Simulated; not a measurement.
U17+, configuration [Xe] 4f14 5d7 (the NIST ground configuration).

Calculated with a radial shooting solver on a logarithmic mesh with Libxc functionals: Dirac Kohn-Sham, LB94 model potential, spin-unpolarised, spherical densities, finite nucleus; open shells fill j = l - 1/2 first; Fermi nuclear charge, rms radius 5.8571 fm.

Energy parts (hartree):
kinetic: 34308.1307
electron-nucleus: -71343.2598
Hartree: 9526.9933
(The LB94 potential has no energy functional, so no total or exchange-correlation energy is given.)

Orbitals (lengths in bohr, moments of r in powers of bohr):
[
 {"orbital": "1s1/2", "occ.": "2", "eigenvalue (hartree)": "-4275.419", "<1/r>": "122.5"},
 {"orbital": "2s1/2", "occ.": "2", "eigenvalue (hartree)": "-809.5399", "<1/r>": "31.01"},
 {"orbital": "2p1/2", "occ.": "2", "eigenvalue (hartree)": "-782.5210", "<1/r>": "31.04"},
 {"orbital": "2p3/2", "occ.": "4", "eigenvalue (hartree)": "-640.8593", "<1/r>": "22.83"},
 {"orbital": "3s1/2", "occ.": "2", "eigenvalue (hartree)": "-213.9168", "<1/r>": "11.28"},
 {"orbital": "3p1/2", "occ.": "2", "eigenvalue (hartree)": "-201.3032", "<1/r>": "11.21"},
 {"orbital": "3p3/2", "occ.": "4", "eigenvalue (hartree)": "-168.6775", "<1/r>": "9.047"},
 {"orbital": "3d3/2", "occ.": "4", "eigenvalue (hartree)": "-148.2026", "<1/r>": "8.955"},
 {"orbital": "3d5/2", "occ.": "6", "eigenvalue (hartree)": "-141.5707", "<1/r>": "8.517"},
 {"orbital": "4s1/2", "occ.": "2", "eigenvalue (hartree)": "-63.60459", "<1/r>": "4.831"},
 {"orbital": "4p1/2", "occ.": "2", "eigenvalue (hartree)": "-57.87496", "<1/r>": "4.734"},
 {"orbital": "4p3/2", "occ.": "4", "eigenvalue (hartree)": "-49.38606", "<1/r>": "3.985"},
 {"orbital": "4d3/2", "occ.": "4", "eigenvalue (hartree)": "-40.10173", "<1/r>": "3.815"},
 {"orbital": "4d5/2", "occ.": "6", "eigenvalue (hartree)": "-38.53120", "<1/r>": "3.661"},
 {"orbital": "4f5/2", "occ.": "6", "eigenvalue (hartree)": "-26.35143", "<1/r>": "3.410"},
 {"orbital": "4f7/2", "occ.": "8", "eigenvalue (hartree)": "-25.93607", "<1/r>": "3.353"},
 {"orbital": "5s1/2", "occ.": "2", "eigenvalue (hartree)": "-23.20036", "<1/r>": "2.207"},
 {"orbital": "5p1/2", "occ.": "2", "eigenvalue (hartree)": "-20.91295", "<1/r>": "2.109"},
 {"orbital": "5p3/2", "occ.": "4", "eigenvalue (hartree)": "-18.71912", "<1/r>": "1.835"},
 {"orbital": "5d3/2", "occ.": "4", "eigenvalue (hartree)": "-15.23671", "<1/r>": "1.659"},
 {"orbital": "5d5/2", "occ.": "3", "eigenvalue (hartree)": "-14.87785", "<1/r>": "1.607"}
]

The highest occupied level is 5d5/2 at -404.85 eV. The electron density at the nucleus is 6.14e+06 e/bohr^3. For comparison, the ionisation energy in NIST's Atomic Spectra Database is 402 eV (theoretical). In exact Kohn-Sham theory the highest level is minus the ionisation energy; the functional's error, spin-orbit coupling or QED terms that a run lacks, the filling of open shells and the uncertainty of a tabulated value can all part the two. The density falls to 0.001 e/bohr^3 at r = 1.89 bohr.

Beside tabulated values, note that spin-unpolarised runs miss the spin-polarisation part of the exchange energy of open shells.

The run behind this took 0.31 s (wall time) on one thread (processor not recorded).
